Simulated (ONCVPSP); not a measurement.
Fm (Z = 100): what ONCVPSP 4.0.1 does with a changed input

Command:

```bash
oncvpspr.x < Fm.dat > Fm.out
```

Input:

```
# ATOM AND REFERENCE CONFIGURATION
# atsym  z   nc   nv     iexc    psfile
  Fm 100.00   13    5  -116133      upf
#
#   n    l    f
    1    0    2.00
    2    0    2.00
    2    1    6.00
    3    0    2.00
    3    1    6.00
    3    2   10.00
    4    0    2.00
    4    1    6.00
    4    2   10.00
    4    3   14.00
    5    0    2.00
    5    1    6.00
    5    2   10.00
    5    3   11.50
    6    0    2.00
    6    1    6.00
    6    2    0.50
    7    0    2.00
#
# PSEUDOPOTENTIAL AND OPTIMIZATION
# lmax
    3
#
#   l,   rc,      ep,       ncon, nbas, qcut
    0    2.35    0.00    3   11    5.20
    1    1.80    0.00    4    7    5.00
    2    3.75    0.00    4    8    4.40
    3    1.05    0.00    3    8   11.60
#
# LOCAL POTENTIAL
# lloc, lpopt,  rc(5),   dvloc0
    4    5    0.80    4.00
#
# VANDERBILT-KLEINMAN-BYLANDER PROJECTORs
# l, nproj, debl
    0    2    1.50
    1    2    0.40
    2    2    1.60
    3    2    2.10
#
# MODEL CORE CHARGE
# icmod, fcfact, rcfact
    3    3.75    1.25
#
# LOG DERIVATIVE ANALYSIS
# epsh1, epsh2, depsh
   -4.00    5.00    0.02
#
# OUTPUT GRID
# rlmax, drl
    6.00    0.01
#
# TEST CONFIGURATIONS
# ncnf
    4
# nvcnf
#   n    l    f
    5
    5    3   12.00
    6    0    2.00
    6    1    6.00
    6    2    0.00
    7    0    2.00
#
    5
    5    3   12.00
    6    0    2.00
    6    1    6.00
    6    2    0.00
    7    0    1.00
#
    5
    5    3   12.00
    6    0    2.00
    6    1    6.00
    6    2    0.00
    7    0    0.00
#
    5
    5    3   12.00
    6    0    2.00
    6    1    6.00
    6    2    1.00
    7    0    1.00
#
```

This is an input that runs to its end, with one change: nbas of l = 0 set to 11. The unchanged file is no sound one. Note: ghosts flagged at negative energy: s at -510.4 eV, p3/2 at -287.5 eV, d5/2 at -339.5 eV, p1/2 at -193.7 eV, d3/2 at -149.9 eV; GHOST(+) flagged for s at 69.5 eV. A true bound ghost makes a file unfit for plane-wave use.

Problem. How does the run end?

Solution. The program refuses the input: "test_data: must have ncon+3 <= nbas <= ncon+5, l= 0".

```
ONCVPSP  (Optimized Norm-Conservinng Vanderbilt PSeudopotential)
relativistic version 4.0.1

test_data: must have ncon+3 <= nbas <= ncon+5, l=   0
 for nproj=2
ERROR: test_data found   1 ERROR; stopping
```
